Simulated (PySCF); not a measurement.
Someone meant to run HF/6-31G, TDA run with PySCF on CH6FNSi, singlet, geometry from GFN2-xTB.

The PySCF input:
```python
from pyscf import gto, scf, tdscf

mol = gto.M(
    atom='''
Si    0.60350810   -0.48340982    0.38942581
F     1.66975200    0.26330424   -0.57410972
N    -0.91184733    0.29586112    0.47319382
C    -1.87558842    0.38675835   -0.59922148
H     0.43483522   -1.77760667   -0.24788201
H     1.18705099   -0.41651110    1.71514311
H    -1.07063913    0.99447121    1.18176898
H    -2.89156213    0.33823689   -0.20081712
H    -1.77029478    1.31594703   -1.16960752
H    -1.72980964   -0.44811581   -1.28060731
''',
    basis='6-31g',
    verbose=3,
)

mf = scf.RHF(mol)
mf.kernel()
td = mf.TDDFT_TDA()
td.nstates = 5
td.kernel()
td.analyze()
```

It wrote (shortened):

```
converged SCF energy = -484.11492842353
Traceback (most recent call last):
  File "input.py", line 22, in <module>
  File "site-packages/pyscf/scf/hf.py", line 1813, in __getattr__
AttributeError: 'RHF' object has no attribute 'TDDFT_TDA'
```

Problem. Why isn't this the intended calculation, and what should change?

Solution. The class name is misspelt. The run stops with an error: `AttributeError: 'RHF' object has no attribute 'TDDFT_TDA'`. Mend: TDA.
```diff
 mf.kernel()
-td = mf.TDDFT_TDA()
+td = mf.TDA()
 td.nstates = 5
```
The mended run converges to -484.11493 Eh.
